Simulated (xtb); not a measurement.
xtb input:

```bash
xtb mol.xyz --gfn 2 --sp --chrg -1 --uhf 0
```
mol.xyz:
```
4

Si    -1.13071627    -0.21437975    -0.19786288
Cl     1.10415170     0.11806772     0.10161408
H     -1.48225327     1.28364396    -0.26245164
H     -1.45829783    -0.28947871     1.30509270
```

**Question.** What final total energy does it print?

**Answer.** -7.48051 Eh (GFN2-xTB).

It need not be the lowest isomer of its formula. Whether it binds its extra electron was not tested at this geometry.
